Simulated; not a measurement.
All-electron atom: U2+ in [Rn] 5f3.5 7p0.5 (fractional occupations, a model configuration).

All-electron calculation, Dirac Kohn-Sham, PBE, spin-unpolarised, spherical densities, point nucleus; open shells are shared between the two j in proportion to 2j + 1. Program: a radial shooting solver on a logarithmic mesh with Libxc functionals.

Energy parts (hartree):
| part | energy |
|---|---|
| total | -28082.1427 |
| kinetic | 34466.5715 |
| electron-nucleus | -72502.5632 |
| Hartree | 10432.2648 |
| exchange-correlation | -478.4159 |

Orbitals (lengths in bohr, moments of r in powers of bohr; r(90%) holds 90 % of the orbital's charge):
orbital      occ.  eigenvalue (hartree)  r(90%)       <r^4>
1s1/2           2             -4257.325  0.0253   1.953e-07
2s1/2           2             -795.4154  0.0894  0.00002653
2p1/2           2             -766.7831  0.0775  0.00001520
2p3/2           4             -626.0375  0.0910  0.00002872
3s1/2           2             -201.0982   0.217   0.0009441
3p1/2           2             -188.1345   0.209   0.0008018
3p3/2           4             -155.7032   0.235    0.001275
3d3/2           4             -135.2708   0.210   0.0008072
3d5/2           6             -128.6954   0.217   0.0009217
4s1/2           2             -51.56631   0.458     0.01918
4p1/2           2             -45.73461   0.462     0.01957
4p3/2           4             -37.28060   0.513     0.02984
4d3/2           4             -28.02139   0.521     0.03137
4d5/2           6             -26.46767   0.536     0.03525
4f5/2           6             -14.30205   0.546     0.03778
4f7/2           8             -13.89738   0.554     0.03999
5s1/2           2             -11.79286   0.943      0.3489
5p1/2           2              -9.53474   0.990      0.4210
5p3/2           4              -7.53906    1.10      0.6490
5d3/2           4              -4.24590    1.27       1.119
5d5/2           6              -3.95094    1.31       1.276
6s1/2           2              -2.22704    2.10       8.549
6p1/2           2              -1.58076    2.38       13.89
6p3/2           4              -1.25735    2.71       23.43
5f5/2         1.5              -0.60416    2.38       15.45
5f7/2           2              -0.57407    2.47       17.72
7p1/2    0.166667              -0.42295    5.98       547.7
7p3/2    0.333333              -0.37627    6.60       815.7

The highest occupied level is 7p3/2 at -10.239 eV. The density falls to 0.001 e/bohr^3 at r = 4.21 bohr.

Run time: the calculation behind this took 0.33 s of wall time on one thread (processor not recorded).
